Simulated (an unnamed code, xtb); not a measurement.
**C6H7NSi: which of two isomers lies lower**

Structure I is `CC1=CC=C(C#N)[SiH2]1`, a singlet and structure II is `C#C[SiH2]n1cccc1`, a singlet. Both are isolated molecules in the gas phase, relaxed with PBE0-D3(BJ)/def2-SVP; the shapes shown needn't be the lowest conformers.

I (Å):

```xyz
15

C     1.9235   -2.5587    0.7350
C     0.6992   -1.7624    0.4431
C    -0.4680   -2.2661   -0.0263
C    -1.5736   -1.3315   -0.2573
C    -1.3485   -0.0179    0.0174
C    -2.3008    1.0141   -0.1470
N    -3.0539    1.8912   -0.2678
Si    0.4290    0.0955    0.6334
H     2.7800   -2.2061    0.1364
H     1.7766   -3.6289    0.5240
H     2.2233   -2.4557    1.7912
H    -0.6101   -3.3327   -0.2355
H    -2.5341   -1.6957   -0.6360
H     0.5363    0.5760    2.0419
H     1.3068    0.9224   -0.2453
```

II (Å):

```yaml
atoms:
  - { symbol: C, position_ang: [1.8480, 3.0072, -0.3012] }
  - { symbol: C, position_ang: [1.7303, 1.8283, -0.5782] }
  - { symbol: C, position_ang: [-1.1790, -0.4857, -1.3548] }
  - { symbol: C, position_ang: [-2.2557, -0.9349, -0.6302] }
  - { symbol: C, position_ang: [-1.7747, -1.2833, 0.6653] }
  - { symbol: C, position_ang: [-0.4245, -1.0322, 0.6771] }
  - { symbol: N, position_ang: [-0.0501, -0.5476, -0.5611] }
  - { symbol: Si, position_ang: [1.5515, 0.0547, -0.9940] }
  - { symbol: H, position_ang: [1.9493, 4.0498, -0.0553] }
  - { symbol: H, position_ang: [1.7081, -0.1272, -2.4608] }
  - { symbol: H, position_ang: [2.5436, -0.7363, -0.2200] }
  - { symbol: H, position_ang: [-1.1206, -0.1294, -2.3819] }
  - { symbol: H, position_ang: [-3.2790, -1.0156, -0.9924] }
  - { symbol: H, position_ang: [-2.3559, -1.6842, 1.4937] }
  - { symbol: H, position_ang: [0.3096, -1.1651, 1.4700] }
```

Quicker runs give these differences E(II) − E(I): GFN2-xTB −18.0 kcal/mol; HF/STO-3G +14.6 kcal/mol (at GFN2-xTB geometries); r2SCAN-D4/def2-SVP +5.9 kcal/mol (at GFN2-xTB geometries).

Estimate which is lower in electronic energy at CCSD(T)/def2-SVP + ΔMP2/def2-TZVPP, and by roughly how much.

The CCSD(T)/def2-SVP + ΔMP2/def2-TZVPP calculation puts structure I lower, by 4.3 kcal/mol.

How the difference moves with the method:

```
                             level              geometry  E(II) − E(I) (kcal/mol)  departure from the last row (kcal/mol)  job, with rough time for the two
                          GFN2-xTB              GFN2-xTB                     −18.0                                   −22.3                      optimisation
                         HF/STO-3G              GFN2-xTB                     +14.6                                   +10.3              single point, 0.24 s
                r2SCAN-D4/def2-SVP              GFN2-xTB                      +5.9                                    +1.6               single point, 1.5 s
              PBE0-D3(BJ)/def2-SVP  PBE0-D3(BJ)/def2-SVP                      +7.1                                    +2.7                optimisation, 16 s
                       HF/def2-SVP  PBE0-D3(BJ)/def2-SVP                      +6.7                                    +2.4           part of the CCSD(T) run
                      MP2/def2-SVP  PBE0-D3(BJ)/def2-SVP                      +5.8                                    +1.5           part of the CCSD(T) run
                  CCSD(T)/def2-SVP  PBE0-D3(BJ)/def2-SVP                      +9.4                                    +5.1                      single point
CCSD(T)/def2-SVP + ΔMP2/def2-TZVPP  PBE0-D3(BJ)/def2-SVP                      +4.3                                                        single point, 28 s
```

As drawn, II has 1 C≡C, 1 N–Si, 2 C∷N, 3 C∷C in place of 3 C–C, 2 C=C, 1 C≡N, 1 C–Si (∷ is an aromatic bond). Structure I has a 5-membered ring, II a 5-membered ring (with an aromatic ring).

GFN2-xTB puts the two in the other order. The largest departure from CCSD(T)/def2-SVP + ΔMP2/def2-TZVPP is that of GFN2-xTB, 22.3 kcal/mol. A small imaginary or near-zero mode remains, so no thermal terms are given. The last row adds to CCSD(T) the change of the MP2 difference between the two basis sets, here −5.1 kcal/mol, a large step that makes the value less sure.

The correlated steps freeze 12 core orbitals. Codes used: unnamed code, xtb 6.7.1; the last row on 4 threads of AMD EPYC 9R45 96-Core Processor (Zen 5) on a shared host.
